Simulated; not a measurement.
Values are calculated unless marked as measured or tabulated.
Species: Am2+. Configuration: [Rn] 5f7.

Level of theory: scalar-relativistic Kohn-Sham, PBE, spin-unpolarised, spherical densities, finite nucleus; Fermi nuclear charge, rms radius 5.9048 fm (a radial shooting solver on a logarithmic mesh with Libxc functionals).

Energy parts (eV):
part                       energy
total                  -826285.17
kinetic                 983839.97
electron-nucleus      -2101575.38
Hartree                 305052.78
exchange-correlation    -13602.54

Orbitals (lengths in bohr, moments of r in powers of bohr; r(max) is where P^2 peaks; r(90%) holds 90 % of the orbital's charge):
[
 {"orbital": "1s", "occ.": "2", "eigenvalue (eV)": "-125413.3", "<r^4>": "1.650e-07", "r(max)": "0.007663", "r(90%)": "0.0242", "<r>": "0.01301"},
 {"orbital": "2s", "occ.": "2", "eigenvalue (eV)": "-23753.71", "<r^4>": "0.00002222", "r(max)": "0.04596", "r(90%)": "0.0854", "<r>": "0.05460"},
 {"orbital": "2p", "occ.": "6", "eigenvalue (eV)": "-19523.01", "<r^4>": "0.00002089", "r(max)": "0.03962", "r(90%)": "0.0840", "<r>": "0.05131"},
 {"orbital": "3s", "occ.": "2", "eigenvalue (eV)": "-6069.102", "<r^4>": "0.0007820", "r(max)": "0.1303", "r(90%)": "0.207", "<r>": "0.1409"},
 {"orbital": "3p", "occ.": "6", "eigenvalue (eV)": "-4903.107", "<r^4>": "0.0009550", "r(max)": "0.1339", "r(90%)": "0.218", "<r>": "0.1459"},
 {"orbital": "3d", "occ.": "10", "eigenvalue (eV)": "-3937.563", "<r^4>": "0.0007405", "r(max)": "0.1096", "r(90%)": "0.206", "<r>": "0.1329"},
 {"orbital": "4s", "occ.": "2", "eigenvalue (eV)": "-1584.438", "<r^4>": "0.01553", "r(max)": "0.2897", "r(90%)": "0.435", "<r>": "0.3041"},
 {"orbital": "4p", "occ.": "6", "eigenvalue (eV)": "-1203.833", "<r^4>": "0.02189", "r(max)": "0.3111", "r(90%)": "0.474", "<r>": "0.3288"},
 {"orbital": "4d", "occ.": "10", "eigenvalue (eV)": "-836.8556", "<r^4>": "0.02723", "r(max)": "0.3138", "r(90%)": "0.503", "<r>": "0.3405"},
 {"orbital": "4f", "occ.": "14", "eigenvalue (eV)": "-454.2231", "<r^4>": "0.02975", "r(max)": "0.2709", "r(90%)": "0.515", "<r>": "0.3338"},
 {"orbital": "5s", "occ.": "2", "eigenvalue (eV)": "-365.8595", "<r^4>": "0.2688", "r(max)": "0.5968", "r(90%)": "0.883", "<r>": "0.6264"},
 {"orbital": "5p", "occ.": "6", "eigenvalue (eV)": "-246.2825", "<r^4>": "0.4473", "r(max)": "0.6645", "r(90%)": "1.00", "<r>": "0.7066"},
 {"orbital": "5d", "occ.": "10", "eigenvalue (eV)": "-124.6939", "<r^4>": "0.9005", "r(max)": "0.7468", "r(90%)": "1.20", "<r>": "0.8244"},
 {"orbital": "6s", "occ.": "2", "eigenvalue (eV)": "-64.3376", "<r^4>": "6.652", "r(max)": "1.266", "r(90%)": "1.97", "<r>": "1.387"},
 {"orbital": "6p", "occ.": "6", "eigenvalue (eV)": "-36.4806", "<r^4>": "17.04", "r(max)": "1.528", "r(90%)": "2.50", "<r>": "1.730"},
 {"orbital": "5f", "occ.": "7", "eigenvalue (eV)": "-16.0624", "<r^4>": "10.96", "r(max)": "0.9565", "r(90%)": "2.16", "<r>": "1.323"}
]

The highest occupied level is 5f at -16.062 eV. The density falls to 0.001 e/bohr^3 at r = 3.70 bohr. Summed over all electrons, <r^2> = 56.27 bohr^2, which gives a Langevin (diamagnetic) susceptibility term of -44.6 x 10^-6 cm^3/mol. The electron density at the nucleus is 8.752e+06 e/bohr^3 (large components only). For comparison, the ionisation energy in NIST's Atomic Spectra Database is 21.7 eV (semi-empirical). In exact Kohn-Sham theory the highest level is minus the ionisation energy, but local and semilocal functionals leave it too shallow, through self-interaction and a potential that decays too fast; potentials with the right tail come closer.

Beside tabulated values, note that spin-unpolarised runs miss the spin-polarisation part of the exchange energy of open shells, and scalar-relativistic runs lack spin-orbit coupling.

Time and hardware: the run behind this took 0.19 s of wall time on one thread (processor not recorded).
